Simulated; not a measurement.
Program: an electronic-structure code.

input.yaml

```yaml
crystal:
  periodic: [false, false, false]
  atoms:
    - { symbol: Si, position_ang: [0.250434, 0.677614, -0.208225] }
    - { symbol: S, position_ang: [1.653208, -0.303673, -1.521666] }
    - { symbol: O, position_ang: [-1.014347, 1.416798, -1.012264] }
    - { symbol: H, position_ang: [-1.55774, 0.833045, -1.556564] }
    - { symbol: H, position_ang: [0.916962, 1.796035, 0.511465] }
    - { symbol: Si, position_ang: [-0.468432, -1.030893, 1.233477] }
    - { symbol: H, position_ang: [2.123242, 0.836799, -2.078571] }
    - { symbol: H, position_ang: [0.673098, -1.560046, 2.040119] }
    - { symbol: H, position_ang: [-1.054088, -2.151571, 0.432561] }
    - { symbol: H, position_ang: [-1.522334, -0.514008, 2.159669] }
basis:
  gaussian: { orbitals: def2-SVP }
hamiltonian:
  xc: r2scan
  dispersion: d4
neb:
  order_check: false
  images: 7
  f_tol: 0.05
  max_iterations: 8
  optimiser: lbfgs
  climbing: true
  final_atoms:
    - { symbol: Si, position_ang: [-0.0717162, 1.08570081, 0.22620974] }
    - { symbol: S, position_ang: [1.30414728, -0.17371269, -1.71263752] }
    - { symbol: O, position_ang: [-1.0938248, 1.88417945, -0.62307317] }
    - { symbol: H, position_ang: [0.12541031, -0.47950359, -2.30612951] }
    - { symbol: H, position_ang: [1.2143029, 1.68385228, 0.73388261] }
    - { symbol: Si, position_ang: [-0.61773634, -0.92112817, 1.33473971] }
    - { symbol: H, position_ang: [1.3581272, 1.02184925, -2.34689604] }
    - { symbol: H, position_ang: [0.62272187, -1.63136829, 1.78201791] }
    - { symbol: H, position_ang: [-1.36004027, -1.80844257, 0.38547073] }
    - { symbol: H, position_ang: [-1.48138896, -0.66132647, 2.52641654] }
  initial_path:
    images:
      - { positions_ang: [[0.250434, 0.677614, -0.208225], [1.653208, -0.303673, -1.521666], [-1.014347, 1.416798, -1.012264], [-1.55774, 0.833045, -1.556564], [0.916962, 1.796035, 0.511465], [-0.468432, -1.030893, 1.233477], [2.123242, 0.836799, -2.078571], [0.673098, -1.560046, 2.040119], [-1.054088, -2.151571, 0.432561], [-1.522334, -0.514008, 2.159669]] }
      - { positions_ang: [[0.17328107, 0.69379738, -0.13999292], [1.55816666, -0.2457881, -1.6212371], [-1.02303299, 1.35767245, -1.02974771], [-1.24878863, 0.80991645, -1.67550714], [0.90228223, 1.79331323, 0.51706978], [-0.49209663, -1.04002491, 1.27376237], [2.07100617, 0.89579139, -2.08702199], [0.66632217, -1.59337566, 2.01411237], [-1.12280411, -2.13889308, 0.49802917], [-1.48433294, -0.53230915, 2.25053417]] }
      - { positions_ang: [[0.09612813, 0.70998075, -0.07176084], [1.46312532, -0.1879032, -1.72080819], [-1.03171898, 1.2985469, -1.04723143], [-0.93983727, 0.78678791, -1.79445028], [0.88760247, 1.79059147, 0.52267456], [-0.51576126, -1.04915681, 1.31404774], [2.01877035, 0.95478377, -2.09547297], [0.65954634, -1.62670532, 1.98810574], [-1.19152021, -2.12621516, 0.56349734], [-1.44633188, -0.55061031, 2.34139934]] }
      - { positions_ang: [[0.0189752, 0.72616413, -0.00352876], [1.36808398, -0.1300183, -1.82037929], [-1.04040497, 1.23942136, -1.06471514], [-0.6308859, 0.76365936, -1.91339342], [0.8729227, 1.7878697, 0.52827934], [-0.53942589, -1.05828872, 1.3543331], [1.96653452, 1.01377616, -2.10392396], [0.65277051, -1.66003498, 1.96209911], [-1.26023632, -2.11353724, 0.62896552], [-1.40833082, -0.56891146, 2.43226451]] }
      - { positions_ang: [[-0.05817774, 0.7423475, 0.06470332], [1.27304264, -0.07213341, -1.91995039], [-1.04909096, 1.18029581, -1.08219886], [-0.32193453, 0.74053082, -2.03233656], [0.85824293, 1.78514793, 0.53388412], [-0.56309052, -1.06742062, 1.39461847], [1.91429869, 1.07276854, -2.11237495], [0.64599468, -1.69336464, 1.93609248], [-1.32895242, -2.10085932, 0.69443369], [-1.37032976, -0.58721262, 2.52312968]] }
      - { positions_ang: [[-0.06156235, 0.82818583, 0.10507992], [1.2808188, -0.09752823, -1.86812217], [-1.06027442, 1.35626672, -0.96741744], [-0.21009832, 0.43552221, -2.1007848], [0.94725792, 1.75982402, 0.58388374], [-0.57675198, -1.03084751, 1.37964878], [1.77525582, 1.06003872, -2.17100522], [0.64017647, -1.67786555, 1.89757383], [-1.33672439, -2.02775513, 0.61719295], [-1.39809456, -0.60574108, 2.52395139]] }
      - { positions_ang: [[-0.06494697, 0.91402415, 0.14545653], [1.28859496, -0.12292305, -1.81629395], [-1.07145788, 1.53223763, -0.85263602], [-0.09826211, 0.13051361, -2.16923304], [1.03627292, 1.73450011, 0.63388337], [-0.59041343, -0.9942744, 1.36467909], [1.63621295, 1.0473089, -2.22963549], [0.63435827, -1.66236646, 1.85905519], [-1.34449635, -1.95465095, 0.53995221], [-1.42585936, -0.62426955, 2.52477311]] }
      - { positions_ang: [[-0.06833158, 0.99986248, 0.18583314], [1.29637112, -0.14831787, -1.76446573], [-1.08264134, 1.70820854, -0.7378546], [0.0135741, -0.17449499, -2.23768127], [1.12528791, 1.70917619, 0.68388299], [-0.60407489, -0.95770128, 1.3497094], [1.49717007, 1.03457907, -2.28826577], [0.62854007, -1.64686737, 1.82053655], [-1.35226831, -1.88154676, 0.46271147], [-1.45362416, -0.64279801, 2.52559483]] }
      - { positions_ang: [[-0.0717162, 1.08570081, 0.22620974], [1.30414728, -0.17371269, -1.71263752], [-1.0938248, 1.88417945, -0.62307317], [0.12541031, -0.47950359, -2.30612951], [1.2143029, 1.68385228, 0.73388261], [-0.61773634, -0.92112817, 1.33473971], [1.3581272, 1.02184925, -2.34689604], [0.62272187, -1.63136829, 1.78201791], [-1.36004027, -1.80844257, 0.38547073], [-1.48138896, -0.66132647, 2.52641654]] }
  spring: -5.0
```

Run as:

```bash
$ dft run input.yaml --threads 2 --pin off --max-ram 3072MiB --backend cpu --events-out ev --progress --plain --runs-dir out
```

Task: What does the program answer?

Result: The input was rejected before any iteration.

```
Error: invalid value for `neb.spring`: must be finite and > 0; got -5 eV/Å²
```

Timing: the r2SCAN-D4/def2-SVP path search behind this (10 atoms in its input) lasted 0.03 s of wall time on 2 threads of Intel Xeon Platinum 8259CL (Skylake/Cascade Lake). The host was shared, and the program was a development build.
